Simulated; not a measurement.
The numbers below are computed, except where a source is named.
All-electron atom: U II in [Xe] 4f14 5d10 5f5 6p6 7s2 (not the ground configuration).

Level of theory: scalar-relativistic Kohn-Sham, RPBE, spin-polarised, spherical densities, finite nucleus; open shells are filled with parallel spins first (spin-orbit coupling, left out, can overturn this in heavy ions); Fermi nuclear charge, rms radius 5.8571 fm (a radial shooting solver on a logarithmic mesh with Libxc functionals).

Energy parts (eV):
| part | energy |
|---|---|
| total | -760796.93 |
| kinetic | 893444.14 |
| electron-nucleus | -1924098.55 |
| Hartree | 282710.19 |
| exchange-correlation | -12852.71 |

Orbitals (lengths in bohr, moments of r in powers of bohr; r(max) is where P^2 peaks):
orbital  occ.  eigenvalue (eV)      <r>   <1/r>    r(max)
1s up       1        -115930.6  0.01366   122.6  0.008130
1s down     1        -115930.6  0.01366   122.6  0.008130
2s up       1        -21684.72  0.05733   28.90   0.04832
2s down     1        -21684.72  0.05733   28.90   0.04832
2p up       3        -18029.85  0.05340   24.15   0.04127
2p down     3        -18029.84  0.05340   24.15   0.04127
3s up       1        -5479.924   0.1479   10.66    0.1367
3s down     1        -5479.508   0.1479   10.66    0.1367
3p up       3        -4464.597   0.1521   9.319    0.1395
3p down     3        -4464.164   0.1521   9.320    0.1395
3d up       5        -3580.547   0.1383   8.647    0.1140
3d down     5        -3580.216   0.1383   8.648    0.1140
4s up       1        -1401.015   0.3203   4.650    0.3045
4s down     1        -1400.746   0.3203   4.649    0.3045
4p up       3        -1069.107   0.3449   4.093    0.3254
4p down     3        -1068.889   0.3449   4.092    0.3254
4d up       5        -734.0154   0.3580   3.697    0.3285
4d down     5        -733.7801   0.3580   3.697    0.3285
4f up       7        -378.8328   0.3546   3.353    0.2856
4f down     7        -378.4432   0.3546   3.353    0.2856
5s up       1        -316.2606   0.6686   2.090    0.6339
5s down     1        -314.9053   0.6671   2.096    0.6332
5p up       3        -214.1668   0.7535   1.801    0.7048
5p down     3        -212.2844   0.7510   1.808    0.7034
5d up       5        -106.5137   0.8876   1.489    0.7988
5d down     5        -103.9899   0.8835   1.497    0.7959
5f up       5         -11.6266    1.456  0.9159     1.072
5f down     0          -8.8420    1.527  0.8914     1.067
6s up       0         -56.4300    1.471  0.8946     1.353
6s down     0         -53.3578    1.483  0.8864     1.356
6p up       3         -31.7237    1.798  0.7175     1.611
6p down     3         -29.3193    1.832  0.7020     1.627
6d up       0          -9.3367    2.784  0.4582     2.265
6d down     0          -8.2970    2.952  0.4303     2.357
7s up       1         -10.1199    3.640  0.3460     3.248
7s down     1          -9.6317    3.747  0.3350     3.346

The highest occupied level is 7s down at -9.632 eV. The configuration is held as typed, so some empty levels lie below it. Summed over all electrons, <r^2> = 84.52 bohr^2, which gives a Langevin (diamagnetic) susceptibility term of -66.9 x 10^-6 cm^3/mol. The spin density at the nucleus is -28.64 e/bohr^3 (1s -0.03, 2s -1.00, 3s -9.76, 4s 9.77, 5s -43.75, 7s 16.13).

The calculation behind this took 0.46 s of wall time on one thread (processor not recorded).
